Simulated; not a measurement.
`C[O][K]` + H₂S → `[SH][K]` + CH₃OH at 400 K and 1 bar (ligand exchange at a K–O bond).

Computed with an electronic-structure code on PBE0-D4/def2-TZVP structures; ΔE is electronic, products minus reactants. CCSD(T)/CBS adds triple-zeta CCSD(T) − MP2 to the extrapolated MP2 energy (def2 sets, frozen cores). This one scheme is used for every species. For K outer-core shells are correlated without core-valence functions, which leaves a few kJ/mol of doubt a bond. Scalar relativity is left out up to krypton.

| species | CCSD(T)/CBS energy (Eh) | H − E (kJ/mol) | S (J/(mol·K)) |
| --- | --- | --- | --- |
| `C[O][K]` | -714.47647 | 123.8 | 297.5 |
| H₂S | -398.97279 | 53.4 | 215.9 |
| `[SH][K]` | -997.85519 | 36.6 | 281.8 |
| CH₃OH | -115.61712 | 151.2 | 252.6 |

H − E and S are ideal-gas, rigid-rotor, harmonic terms from PBE0-D4/def2-TZVP. 1 Eh = 2625.50 kJ/mol, R = 8.31446 J/(mol·K).

**Question.** By hand: ΔE, ΔH, ΔS and ΔG.

**Answer.** ΔE = (-997.85519) + (-115.61712) − (-714.47647) − (-398.97279) = -0.02305 Eh = -60.5 kJ/mol. Δ(H − E) = 36.6 + 151.2 − 123.8 − 53.4 = 10.6, so ΔH = -49.9 kJ/mol. ΔS = 281.8 + 252.6 − 297.5 − 215.9 = 21.0 J/(mol·K). ΔG = -49.9 − 400 × (21.0)/1000 = -58.3 kJ/mol.

**Question.** By hand: the equilibrium constant, and the temperature at which ΔG would vanish if ΔH and ΔS stayed fixed.

**Answer.** log₁₀ K = −ΔG/(RT ln 10) = 7.6. ΔH and −TΔS have one sign here, so there is no such temperature.

ΔH outweighs TΔS. A doubt of 5 kJ/mol in ΔE shifts log₁₀ K by 0.7 here. These are equilibria of isolated gas molecules and say nothing of rates. Largest T1 diagnostic: 0.012 (customary marks: 0.02 for closed shells, 0.045 for open ones).

Wall times of runs on species here (3 to 6 atoms): PBE0-D4/def2-TZVP relaxation (4 runs), 0.6 to 10 s each; PBE0-D4/def2-TZVP vibrational analysis (4 runs), 2.9 to 40 s each. They ran on 2 threads of AMD EPYC 7R13 (where recorded). Some hosts were shared, and the program was a development build.
